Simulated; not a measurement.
Reactions of `C[BH][SnH2][Cl]`.

Calculated with an electronic-structure code (gas phase, PBE0-D4/def2-TZVP geometries, no zero-point term in ΔE). CCSD(T)/CBS adds triple-zeta CCSD(T) − MP2 to the extrapolated MP2 energy (def2 sets, frozen cores). This one scheme is used for every species, atoms too. For atomizations the MP2-based limit and the directly extrapolated one differ by several kJ/mol either way, and by 10 to 25 for some Ge, Se and Sn compounds, so smaller differences from it don't rank the levels. DFT in def2-TZVPP. Open shells (•) are unrestricted, without spin–orbit coupling. Spin–orbit coupling would lower the free atoms: a little for B, C, Cl; strongly for Sn. Elements past krypton have def2 core potentials. Bonds to Ga, Ge, Se, Sn are less sure, by a few kJ/mol each and by 10 to 20 or more in all where they break to atoms, as the def2 sets lack core-valence functions. Scalar relativity is left out up to krypton. One conformer a species, not always the lowest.

```json
{"reaction": "`C[BH][SnH2][Cl]` + `C[SiH2]O` → `CBO[SiH2]C` + `[Cl][SnH3]`", "r2SCAN-D4 (eV)": "-1.56", "B2PLYP (eV)": "-1.59", "ωB97X-V (eV)": "-1.57", "CCSD(T)/CBS(def2) (eV)": "-1.49"}
{"reaction": "`C[BH][SnH2][Cl]` + silanol → `[SiH3][O][SnH2][Cl]` + `BC`", "r2SCAN-D4 (eV)": "-0.42", "B2PLYP (eV)": "-0.46", "ωB97X-V (eV)": "-0.46", "CCSD(T)/CBS(def2) (eV)": "-0.45"}
{"reaction": "`C[BH][SnH2][Cl]` + `FCS` → `FC[S][SnH2][Cl]` + `BC`", "r2SCAN-D4 (eV)": "-0.65", "B2PLYP (eV)": "-0.65", "ωB97X-V (eV)": "-0.65", "CCSD(T)/CBS(def2) (eV)": "-0.66"}
{"reaction": "`C[BH][SnH2][Cl]` + `[GaH3]` → `C[BH][SnH2][GaH2]` + HCl", "r2SCAN-D4 (eV)": "0.36", "B2PLYP (eV)": "0.38", "ωB97X-V (eV)": "0.45", "CCSD(T)/CBS(def2) (eV)": "0.32"}
{"reaction": "`C[BH][SnH2][Cl]` + `N=C=O` → `O=C=[N][SnH2][Cl]` + `BC`", "r2SCAN-D4 (eV)": "-0.44", "B2PLYP (eV)": "-0.54", "ωB97X-V (eV)": "-0.53", "CCSD(T)/CBS(def2) (eV)": "-0.51"}
{"reaction": "`C[BH][SnH2][Cl]` + `[SH][GeH3]` → `CB[S][GeH3]` + `[Cl][SnH3]`", "r2SCAN-D4 (eV)": "-1.07", "B2PLYP (eV)": "-1.04", "ωB97X-V (eV)": "-1.03", "CCSD(T)/CBS(def2) (eV)": "-0.99"}
{"reaction": "`C[BH][SnH2][Cl]` + `C[SeH]` → `C[Se][SnH2][Cl]` + `BC`", "r2SCAN-D4 (eV)": "-0.85", "B2PLYP (eV)": "-0.85", "ωB97X-V (eV)": "-0.83", "CCSD(T)/CBS(def2) (eV)": "-0.87"}
{"reaction": "`C[BH][SnH2][Cl]` + `CN[SiH3]` → `CBN(C)[SiH3]` + `[Cl][SnH3]`", "r2SCAN-D4 (eV)": "-1.47", "B2PLYP (eV)": "-1.47", "ωB97X-V (eV)": "-1.46", "CCSD(T)/CBS(def2) (eV)": "-1.43"}
{"reaction": "`C[BH][SnH2][Cl]` + `O=C(O)O[SiH3]` → `CBOC(=O)O` + `[SiH3][SnH2][Cl]`", "r2SCAN-D4 (eV)": "-0.77", "B2PLYP (eV)": "-0.74", "ωB97X-V (eV)": "-0.73", "CCSD(T)/CBS(def2) (eV)": "-0.70"}
{"reaction": "`C[BH][SnH2][Cl]` → B• + C• + Cl• + 6 H• + Sn•", "r2SCAN-D4 (eV)": "32.76", "B2PLYP (eV)": "32.15", "ωB97X-V (eV)": "32.81", "CCSD(T)/CBS(def2) (eV)": "32.67"}
```

Largest T1 diagnostic: 0.018, for `N=C=O`.

Wall times of runs on species here (2 to 15 atoms): PBE0-D4/def2-TZVPP single point (23 runs), 0.2 to 12 s each on 2 to 4 threads, plus one NVIDIA H100 GPU for one of the runs; wB97X-V/def2-TZVPP single point (23 runs), 0.6 to 16 s each on 2 to 4 threads, plus one NVIDIA H100 GPU for one of the runs; PBE0-D4/def2-TZVP relaxation (23 runs), 0.65 to 91 s each on 2 to 4 threads, plus one NVIDIA H100 GPU for one of the runs; PBE0-D4/def2-TZVP vibrational analysis (20 runs), 1.5 s to 3.5 min each on 2 to 4 threads, plus one NVIDIA H100 GPU for one of the runs. They ran on various AMD EPYC, Arm Neoverse and Intel Xeon processors (where recorded). Some hosts and some GPUs were shared, so the times are rough. The program was a development build.
